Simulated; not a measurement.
A set of 12 reactions (ligand exchange), with CCSD(T)/CBS values in kJ/mol:

```
                                                                                                                                                                                                         reaction      ΔE
                                                                                                                                                         `B[CH2][Ga]([CH3])[F]` + HI → `[CH3][Ga]([F])[I]` + `BC`  -106.3
                                                                                                                                                `C[SiH2][Zn][NH2]` + `O[SiH3]` → `[NH2][Zn][O][SiH3]` + `C[SiH3]`   -42.9
                                                                                                                                                      `O=C[SiH]([SiH3])[SiH3]` + H–F → `O=C[SiH](F)[SiH3]` + SiH₄  -109.4
                                                                                                                                                     `[AlH2][Se][SiH3]` + `C[SeH]` → `C[Se][Se][SiH3]` + `[AlH3]`   118.8
`C[C@@]12[C@H]3[C@H]4[C@H]5[C@@H]1[Ti]45321678([CH3])([F])[C@@H]2[C@H]1[C@H]6[C@@]7(C)[C@@H]28` + CH₃OH → `C[O][Ti]12345678([F])([C@@H]9[C@H]1[C@H]2[C@@]3(C)[C@@H]94)[C@@H]1[C@H]5[C@H]6[C@@]7(C)[C@@H]18` + CH₄  -120.9
                                                                                                                                             `[CH3][GaH]/[N]=C\[SiH3]` + `NCF` → `[CH3][GaH][NH]CF` + `N=C[SiH3]`   -20.9
                                                                                                                                                                        `O[SiH2]O` + `NC=O` → `O=CN[SiH2]O` + H₂O    32.7
                                                                                                                                      `C[SiH](O)O[SiH](O)O` + `O[SiH](F)S` → `O[SiH](O)S[SiH](O)F` + `C[SiH](O)O`    62.6
                                                                                                                                                         `[CH3][SnH2][B](N)F` + CH₃SH → `C[S][SnH2][CH3]` + `NBF`   -74.6
                                                                                                                                                               `O[SiH](P)S` + `N=C(F)F` → `FC(F)=NP` + `O[SiH2]S`    50.0
                                                                                                                                                           `B[SiH](B)[SiH2]C` + `CCO` → `CCO[SiH2]C` + `B[SiH2]B`   -75.6
                                                                                                                                                        `C[S][Al]([NH2])[F]` + HBr → `[NH2][Al]([F])[Br]` + CH₃SH   -58.8
```

Gas-phase electronic energies from the program, PBE0-D4/def2-TZVP geometries. CCSD(T)/CBS is the MP2 limit (def2-TZVPP, def2-QZVPP) plus CCSD(T) − MP2 in def2-TZVPP, frozen cores. This one scheme is used for every species. DFT in def2-TZVPP. B3LYP here is the variant with VWN-RPA as its local correlation; programs differ in this. def2 core potentials past Kr. For Br, Ga, I, Se, Sn, Ti outer-core shells are correlated without core-valence functions, which leaves a few kJ/mol of doubt a bond. Scalar relativity is left out up to krypton. Each species was taken in one conformer, which may not be the lowest.

(1) Give the mean, mean absolute and largest difference (level minus CCSD(T)/CBS, kJ/mol) for: r2SCAN-D4, PBE0-D4, B3LYP-D4, ωB97X-V, ωB97M-V, PBE, r2SCAN, B3LYP, HF/def2-TZVPP, SCS-MP2/def2-TZVPP, HF/def2-QZVPP, MP2/def2-QZVPP, SCS-MP2/def2-QZVPP, HF/CBS(def2). (An estimate is asked.)

The largest T1 diagnostic in the set is 0.018, for `C[O][Ti]12345678([F])([C@@H]9[C@H]1[C@H]2[C@@]3(C)[C@@H]94)[C@@H]1[C@H]5[C@H]6[C@@]7(C)[C@@H]18` (customary mark 0.02).

CCSD(T)/CBS is a level of theory with its own doubt, and the functionals carry their triple-zeta basis error, so these figures describe this set and don't rank the functionals.

Answers

(1) The program gave:
```csv
level,mean,mean absolute,largest
r2SCAN-D4,0.9,5.8,-20.8
PBE0-D4,4.6,8.2,20.1
B3LYP-D4,-1.6,5.8,-17.2
ωB97X-V,-1.2,3.3,-7.3
ωB97M-V,-0.4,3.4,-9.7
PBE,5.6,11.1,26.0
r2SCAN,0.9,5.9,-19.3
B3LYP,-1.6,8.1,-16.8
HF/def2-TZVPP,-9.9,18.7,-39.7
SCS-MP2/def2-TZVPP,-3.1,5.8,-13.9
HF/def2-QZVPP,-10.7,19.6,-41.6
MP2/def2-QZVPP,-1.5,3.2,7.3
SCS-MP2/def2-QZVPP,-3.6,6.3,-13.7
HF/CBS(def2),-10.8,19.7,-41.9
```

Wall-clock times of runs on species here (2 to 33 atoms): PBE0-D4/def2-TZVPP single point (47 runs), 0.15 to 8.5 s each on 2 to 11 threads, plus one NVIDIA H100 GPU for 6 of the runs; r2SCAN-D4/def2-TZVPP single point (47 runs), 0.45 to 13 s each on 2 to 11 threads, plus one NVIDIA H100 GPU for 6 of the runs; B97M-V/def2-TZVPP single point (35 runs), 0.45 to 15 s each on 2 to 11 threads, plus one NVIDIA H100 GPU for 2 of the runs; wB97M-V/def2-TZVPP single point (47 runs), 0.55 to 28 s each on 2 to 11 threads, plus one NVIDIA H100 GPU for 6 of the runs; PBE0-D4/def2-TZVP relaxation (47 runs), 0.76 s to 2.9 min each on 2 to 11 threads, plus one NVIDIA H100 GPU for 6 of the runs; PBE0-D4/def2-TZVP vibrational analysis (33 runs), 0.8 s to 4.9 min each on 2 to 4 threads. They ran on various AMD EPYC, Arm Neoverse and Intel Xeon processors (where recorded). Some hosts and some GPUs were shared, and the program was a development build.
